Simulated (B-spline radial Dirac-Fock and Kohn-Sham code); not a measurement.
## Form factor and incoherent scattering function of Ac⁷⁴⁺

System: Ac⁷⁴⁺ in the configuration [Ne] 3s2 3p3.

These are calculated numbers from a radial finite-basis atomic code; the model is Dirac-Fock densities. f₀ is the Fourier transform of the spherical electron density, S the Waller-Hartree incoherent function, and s = sin θ/λ. The electron scattering factor follows from the Mott-Bethe formula f_e = 0.023934 Å⁻¹·(Z − f₀)/s².

```csv
s (Å⁻¹),f₀,S,f_e (Å)
0,15.000,0.000,–
0.05,14.997,0.004,708.473
0.1,14.989,0.014,177.138
0.15,14.975,0.031,78.743
0.2,14.956,0.056,44.304
0.25,14.931,0.087,28.364
0.3,14.900,0.125,19.706
0.35,14.865,0.169,14.485
0.4,14.824,0.220,11.096
0.45,14.778,0.278,8.773
0.5,14.726,0.341,7.111
0.6,14.609,0.485,4.946
0.7,14.472,0.651,3.640
0.8,14.317,0.837,2.793
0.9,14.146,1.041,2.212
1,13.958,1.260,1.796
1.1,13.757,1.492,1.488
1.2,13.542,1.734,1.254
1.4,13.080,2.243,0.927
1.6,12.585,2.768,0.714
1.8,12.069,3.295,0.568
2,11.542,3.810,0.463
2.5,10.245,4.999,0.302
3,9.068,6.004,0.213
3.5,8.068,6.839,0.158
4,7.253,7.544,0.122
5,6.054,8.711,0.079
6,5.173,9.688,0.056
```

f₀ starts at the number of electrons, 15, and has fallen to half at s ≈ 3.85 Å⁻¹. The sum of ⟨r²⟩ over the electrons is 0.1511 bohr². For an ion f_e diverges as s goes to zero, because of the net charge.
